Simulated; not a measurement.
**Nudged elastic band run: BH6N2O**

Input:

```yaml
crystal:
  periodic: [false, false, false]
  atoms:
    - { symbol: B, position_ang: [-0.647069, -0.387848, -0.444082] }
    - { symbol: H, position_ang: [-1.539437, -0.542061, 0.357295] }
    - { symbol: "N", position_ang: [0.642874, -0.060405, -0.00275] }
    - { symbol: H, position_ang: [1.414837, 0.096349, -0.647746] }
    - { symbol: H, position_ang: [0.881548, 0.080173, 0.981819] }
    - { symbol: O, position_ang: [-0.881232, -0.533831, -1.807714] }
    - { symbol: H, position_ang: [-1.806929, -0.767051, -1.986517] }
    - { symbol: "N", position_ang: [1.293225, 0.368511, 3.040325] }
    - { symbol: H, position_ang: [1.186453, -0.349243, 3.78397] }
    - { symbol: H, position_ang: [1.448728, 1.248705, 3.568899] }
magnetization:
  spin_polarized: true
  initial_magnetization: 1
basis:
  gaussian: { orbitals: def2-mTZVP }
hamiltonian:
  xc: pbe
neb:
  order_check: false
  images: 7
  f_tol: 0.05
  max_iterations: 60
  final_atoms:
    - { symbol: B, position_ang: [0.54979832, -0.24022584, -0.53165412] }
    - { symbol: H, position_ang: [1.05972994, -0.27906064, 2.99875526] }
    - { symbol: "N", position_ang: [0.52320885, -0.29433796, -1.93650395] }
    - { symbol: H, position_ang: [1.32932235, -0.54710623, -2.49553958] }
    - { symbol: H, position_ang: [-0.31283731, -0.08282564, -2.4871371] }
    - { symbol: O, position_ang: [-0.50601747, 0.09429093, 0.24412132] }
    - { symbol: H, position_ang: [-0.31622002, 0.08533602, 1.23414704] }
    - { symbol: "N", position_ang: [0.09101384, 0.04776699, 2.93250329] }
    - { symbol: H, position_ang: [-0.47853928, -0.59270532, 3.49285625] }
    - { symbol: H, position_ang: [0.05353877, 0.96216668, 3.39195058] }
  initial_path:
    images:
      - { positions_ang: [[-0.647069, -0.387848, -0.444082], [-1.539437, -0.542061, 0.357295], [0.642874, -0.060405, -0.00275], [1.414837, 0.096349, -0.647746], [0.881548, 0.080173, 0.981819], [-0.881232, -0.533831, -1.807714], [-1.806929, -0.767051, -1.986517], [1.293225, 0.368511, 3.040325], [1.186453, -0.349243, 3.78397], [1.448728, 1.248705, 3.568899]] }
      - { positions_ang: [[-0.50378975, -0.29991391, -0.32746571], [-1.14056989, -0.41889929, 0.63208198], [0.77341435, 0.01590319, -0.21844328], [1.50688363, -0.06679856, -0.78126238], [1.00975944, 0.36963754, 0.44725138], [-0.99301034, -0.4700379, -1.49930764], [-1.76400973, -0.87864051, -1.57628218], [1.01461715, 0.26088883, 2.98295192], [0.86465346, -0.49299896, 3.6780692], [1.22504966, 1.13415857, 3.50590571]] }
      - { positions_ang: [[-0.3605105, -0.21197982, -0.21084941], [-0.74170277, -0.29573759, 0.90686896], [0.9039547, 0.09221137, -0.43413656], [1.59893027, -0.22994612, -0.91477877], [1.13797089, 0.65910208, -0.08731624], [-1.10478867, -0.4062448, -1.19090128], [-1.72109046, -0.99023001, -1.16604735], [0.73600931, 0.15326665, 2.92557884], [0.54285392, -0.63675492, 3.5721684], [1.00137133, 1.01961215, 3.44291242]] }
      - { positions_ang: [[-0.21723125, -0.12404573, -0.09423312], [-0.34283566, -0.17257588, 1.18165594], [1.03449505, 0.16851956, -0.64982984], [1.6909769, -0.39309367, -1.04829515], [1.26618233, 0.94856662, -0.62188386], [-1.21656701, -0.34245169, -0.88249492], [-1.67817119, -1.10181952, -0.75581253], [0.45740146, 0.04564448, 2.86820575], [0.22105438, -0.78051088, 3.4662676], [0.77769299, 0.90506572, 3.37991914]] }
      - { positions_ang: [[-0.07395201, -0.03611164, 0.02238317], [0.05603146, -0.04941418, 1.45644291], [1.16503539, 0.24482774, -0.86552312], [1.78302353, -0.55624123, -1.18181154], [1.39439377, 1.23803116, -1.15645149], [-1.32834535, -0.27865859, -0.57408856], [-1.63525192, -1.21340903, -0.34557771], [0.17879362, -0.06197769, 2.81083267], [-0.10074515, -0.92426684, 3.3603668], [0.55401465, 0.7905193, 3.31692585]] }
      - { positions_ang: [[0.08198558, -0.08714019, -0.11612615], [0.30695608, -0.1068258, 1.842021], [1.00457876, 0.11003632, -1.13326832], [1.66959824, -0.55395748, -1.51024355], [0.967586, 0.90781696, -1.48912289], [-1.12276338, -0.18542121, -0.36953609], [-1.30549395, -0.88872276, 0.04935348], [0.15684867, -0.03454152, 2.84125033], [-0.19519368, -0.84137646, 3.39348917], [0.42889568, 0.83343114, 3.33568203]] }
      - { positions_ang: [[0.23792316, -0.13816874, -0.25463547], [0.5578807, -0.16423741, 2.22759909], [0.84412212, -0.02475511, -1.40101353], [1.55617294, -0.55167373, -1.83867556], [0.54077823, 0.57760276, -1.82179429], [-0.91718141, -0.09218383, -0.16498362], [-0.97573597, -0.5640365, 0.44428467], [0.13490373, -0.00710535, 2.87166798], [-0.28964221, -0.75848608, 3.42661153], [0.30377671, 0.87634299, 3.35443821]] }
      - { positions_ang: [[0.39386074, -0.18919729, -0.3931448], [0.80880532, -0.22164903, 2.61317717], [0.68366549, -0.15954653, -1.66875874], [1.44274765, -0.54938998, -2.16710757], [0.11397046, 0.24738856, -2.1544657], [-0.71159944, 0.00105355, 0.03956885], [-0.64597799, -0.23935024, 0.83921585], [0.11295879, 0.02033082, 2.90208564], [-0.38409074, -0.6755957, 3.45973389], [0.17865774, 0.91925484, 3.3731944]] }
      - { positions_ang: [[0.54979832, -0.24022584, -0.53165412], [1.05972994, -0.27906064, 2.99875526], [0.52320885, -0.29433796, -1.93650395], [1.32932235, -0.54710623, -2.49553958], [-0.31283731, -0.08282564, -2.4871371], [-0.50601747, 0.09429093, 0.24412132], [-0.31622002, 0.08533602, 1.23414704], [0.09101384, 0.04776699, 2.93250329], [-0.47853928, -0.59270532, 3.49285625], [0.05353877, 0.96216668, 3.39195058]] }
```

Run as:

```bash
$ dft run input.yaml --threads 4 --pin off --max-ram 5120MiB --backend cpu --events-out ev --progress --plain --runs-dir out
```

Output, in part (warnings, iteration lines, the closing report on the highest movable image, with atoms numbered from 0):

```
NEB end point (image 0): max|allowed force component| = 2.514e-2 eV/Å (the criterion of neb.relax_end_points is 1.000e-2)
NEB end point (image 8): max|allowed force component| = 2.396e-2 eV/Å (the criterion of neb.relax_end_points is 1.000e-2)
NEB iter   1: max|band force component| = 3.243e1 eV/Å  barrier→ = 8.2916 eV  barrier← = 8.8577 eV  Δτ_max = 0.2000 Å  (457 SCF iters)
NEB iter   2: max|band force component| = 5.029e0 eV/Å  barrier→ = 2.2184 eV  barrier← = 2.7845 eV  Δτ_max = 0.2000 Å  (256 SCF iters)
NEB iter   3: max|band force component| = 3.263e0 eV/Å  barrier→ = 1.1210 eV  barrier← = 1.6871 eV  Δτ_max = 0.2000 Å  (248 SCF iters)
NEB iter   4: max|band force component| = 1.529e0 eV/Å  barrier→ = 0.6448 eV  barrier← = 1.2109 eV  Δτ_max = 0.2000 Å  (258 SCF iters)
NEB iter   5: max|band force component| = 9.070e-1 eV/Å  barrier→ = 0.2750 eV  barrier← = 0.8411 eV  Δτ_max = 0.1999 Å  (244 SCF iters)
NEB iter   6: max|band force component| = 1.337e0 eV/Å  barrier→ = 0.2096 eV  barrier← = 0.7757 eV  Δτ_max = 0.1009 Å  (251 SCF iters)
NEB iter   7: max|band force component| = 5.195e-1 eV/Å  barrier→ = 0.1929 eV  barrier← = 0.7590 eV  Δτ_max = 0.2000 Å  (229 SCF iters)
NEB iter   8: max|band force component| = 4.433e-1 eV/Å  barrier→ = 0.1851 eV  barrier← = 0.7512 eV  CI = image 3  Δτ_max = 0.2000 Å  (242 SCF iters)
NEB iter   9: max|band force component| = 4.404e-1 eV/Å  barrier→ = 0.1960 eV  barrier← = 0.7621 eV  CI = image 3  Δτ_max = 0.1002 Å  (233 SCF iters)
NEB iter  10: max|band force component| = 3.143e-1 eV/Å  barrier→ = 0.1977 eV  barrier← = 0.7638 eV  CI = image 3  Δτ_max = 0.1014 Å  (225 SCF iters)
NEB iter  11: max|band force component| = 2.348e-1 eV/Å  barrier→ = 0.1943 eV  barrier← = 0.7604 eV  CI = image 3  Δτ_max = 0.1007 Å  (222 SCF iters)
NEB iter  12: max|band force component| = 1.707e-1 eV/Å  barrier→ = 0.1906 eV  barrier← = 0.7567 eV  CI = image 3  Δτ_max = 0.1008 Å  (224 SCF iters)
NEB iter  13: max|band force component| = 1.136e-1 eV/Å  barrier→ = 0.1950 eV  barrier← = 0.7611 eV  CI = image 3  Δτ_max = 0.1018 Å  (227 SCF iters)
NEB iter  14: max|band force component| = 1.755e-1 eV/Å  barrier→ = 0.1927 eV  barrier← = 0.7588 eV  CI = image 3  Δτ_max = 0.0505 Å  (227 SCF iters)
NEB iter  15: max|band force component| = 1.632e-1 eV/Å  barrier→ = 0.1935 eV  barrier← = 0.7596 eV  CI = image 3  Δτ_max = 0.0503 Å  (225 SCF iters)
NEB iter  16: max|band force component| = 1.430e-1 eV/Å  barrier→ = 0.1922 eV  barrier← = 0.7583 eV  CI = image 3  Δτ_max = 0.0503 Å  (222 SCF iters)
NEB iter  17: max|band force component| = 1.372e-1 eV/Å  barrier→ = 0.1883 eV  barrier← = 0.7544 eV  CI = image 3  Δτ_max = 0.0502 Å  (225 SCF iters)
NEB iter  18: max|band force component| = 1.372e-1 eV/Å  barrier→ = 0.1844 eV  barrier← = 0.7505 eV  CI = image 3  Δτ_max = 0.0502 Å  (221 SCF iters)
NEB iter  19: max|band force component| = 1.429e-1 eV/Å  barrier→ = 0.1810 eV  barrier← = 0.7471 eV  CI = image 3  Δτ_max = 0.0503 Å  (217 SCF iters)
NEB iter  20: max|band force component| = 1.540e-1 eV/Å  barrier→ = 0.1778 eV  barrier← = 0.7439 eV  CI = image 3  Δτ_max = 0.0503 Å  (226 SCF iters)
NEB iter  21: max|band force component| = 1.566e-1 eV/Å  barrier→ = 0.1750 eV  barrier← = 0.7411 eV  CI = image 3  Δτ_max = 0.0504 Å  (224 SCF iters)
NEB iter  22: max|band force component| = 1.492e-1 eV/Å  barrier→ = 0.1730 eV  barrier← = 0.7391 eV  CI = image 3  Δτ_max = 0.1015 Å  (228 SCF iters)
NEB iter  23: max|band force component| = 2.832e-1 eV/Å  barrier→ = 0.1716 eV  barrier← = 0.7377 eV  CI = image 3  Δτ_max = 0.0504 Å  (224 SCF iters)
NEB iter  24: max|band force component| = 1.671e-1 eV/Å  barrier→ = 0.1742 eV  barrier← = 0.7403 eV  CI = image 3  Δτ_max = 0.1015 Å  (227 SCF iters)
NEB iter  25: max|band force component| = 1.880e-1 eV/Å  barrier→ = 0.1896 eV  barrier← = 0.7557 eV  CI = image 3  Δτ_max = 0.1014 Å  (226 SCF iters)
NEB iter  26: max|band force component| = 3.028e-1 eV/Å  barrier→ = 0.2269 eV  barrier← = 0.7930 eV  CI = image 3  Δτ_max = 0.0503 Å  (224 SCF iters)
NEB iter  27: max|band force component| = 2.514e-1 eV/Å  barrier→ = 0.2406 eV  barrier← = 0.8067 eV  CI = image 3  Δτ_max = 0.1014 Å  (230 SCF iters)
NEB iter  28: max|band force component| = 2.709e-1 eV/Å  barrier→ = 0.2865 eV  barrier← = 0.8526 eV  CI = image 3  Δτ_max = 0.2000 Å  (217 SCF iters)
NEB iter  29: max|band force component| = 7.476e-1 eV/Å  barrier→ = 0.2941 eV  barrier← = 0.8602 eV  CI = image 3  Δτ_max = 0.1027 Å  (234 SCF iters)
NEB iter  30: max|band force component| = 2.524e-1 eV/Å  barrier→ = 0.2916 eV  barrier← = 0.8577 eV  CI = image 3  Δτ_max = 0.2000 Å  (232 SCF iters)
NEB iter  31: max|band force component| = 1.911e-1 eV/Å  barrier→ = 0.2897 eV  barrier← = 0.8558 eV  CI = image 3  Δτ_max = 0.2000 Å  (226 SCF iters)
NEB iter  32: max|band force component| = 2.692e-1 eV/Å  barrier→ = 0.2877 eV  barrier← = 0.8538 eV  CI = image 3  Δτ_max = 0.1015 Å  (226 SCF iters)
NEB iter  33: max|band force component| = 3.300e-1 eV/Å  barrier→ = 0.2866 eV  barrier← = 0.8527 eV  CI = image 3  Δτ_max = 0.0502 Å  (226 SCF iters)
NEB iter  34: max|band force component| = 2.885e-1 eV/Å  barrier→ = 0.2849 eV  barrier← = 0.8510 eV  CI = image 3  Δτ_max = 0.0503 Å  (225 SCF iters)
NEB iter  35: max|band force component| = 1.937e-1 eV/Å  barrier→ = 0.2844 eV  barrier← = 0.8505 eV  CI = image 3  Δτ_max = 0.0502 Å  (221 SCF iters)
NEB iter  36: max|band force component| = 1.020e-1 eV/Å  barrier→ = 0.2842 eV  barrier← = 0.8503 eV  CI = image 3  Δτ_max = 0.0501 Å  (222 SCF iters)
NEB iter  37: max|band force component| = 7.506e-2 eV/Å  barrier→ = 0.2841 eV  barrier← = 0.8502 eV  CI = image 3  Δτ_max = 0.0501 Å  (216 SCF iters)
NEB iter  38: max|band force component| = 4.375e-2 eV/Å  barrier→ = 0.2841 eV  barrier← = 0.8502 eV  CI = image 3  Δτ_max = 0.0000 Å  (439 SCF iters)
Total energy: -5796.08980260 eV, -213.0023715148 hartree
Atom 0 at     0.050992    -0.176326     0.024256 Å, force     0.000728    -0.000068    -0.001954 eV/Å
Atom 1 at     0.245855    -0.019380     1.378455 Å, force    -0.003896    -0.003859    -0.006583 eV/Å
Atom 2 at     1.141598     0.206409    -0.764687 Å, force     0.010270     0.006453     0.016983 eV/Å
Atom 3 at     1.154916     0.151282    -1.782497 Å, force    -0.007904    -0.003438    -0.001331 eV/Å
Atom 4 at     1.996224     0.570233    -0.355989 Å, force     0.000643    -0.000416    -0.005079 eV/Å
Atom 5 at    -1.106938    -0.667603    -0.536702 Å, force    -0.002776    -0.001164    -0.004373 eV/Å
Atom 6 at    -1.784913    -0.896234     0.120106 Å, force     0.001254     0.000737     0.002488 eV/Å
Atom 7 at     0.463017     0.137229     2.746896 Å, force    -0.001218     0.001361     0.001991 eV/Å
Atom 8 at     0.226942    -0.827906     3.043590 Å, force     0.000567     0.001361    -0.000898 eV/Å
Atom 9 at    -0.394695     0.675596     2.970071 Å, force     0.002333    -0.000967    -0.001244 eV/Å
Dipole moment:    -0.223683    -0.102160    -0.155318 e Å
```

It converged. The profile has 2 maxima (images 3, 6) with wells between them (image 5): this band takes more than one step, which may be the mechanism or a detour left from its start path. A vibrational analysis at the climbing image gives one clearly imaginary mode, 1000i cm⁻¹: a first-order saddle point.

Final band (atoms are numbered from 1 in the order of the input):

| image | path coordinate (Å) | energy (kJ/mol) | B1–H2 (Å) | H2–N8 (Å) |
| --- | --- | --- | --- | --- |
| 0 | 0.00 | 0.0 | 1.21 | 4.01 |
| 1 | 1.66 | 2.1 | 1.21 | 3.11 |
| 2 | 3.31 | 9.5 | 1.21 | 2.23 |
| 3 | 4.97 | 27.4 | 1.38 | 1.39 |
| 4 | 7.77 | -28.4 | 2.59 | 1.03 |
| 5 | 10.58 | -33.0 | 3.40 | 1.03 |
| 6 | 13.38 | -15.4 | 3.23 | 1.03 |
| 7 | 16.18 | -21.4 | 2.76 | 1.02 |
| 8 | 18.98 | -54.6 | 3.57 | 1.02 |

Run time: 5.7 min on 4 threads of Arm Neoverse V1 (shared host), peak memory 0.2 GiB.
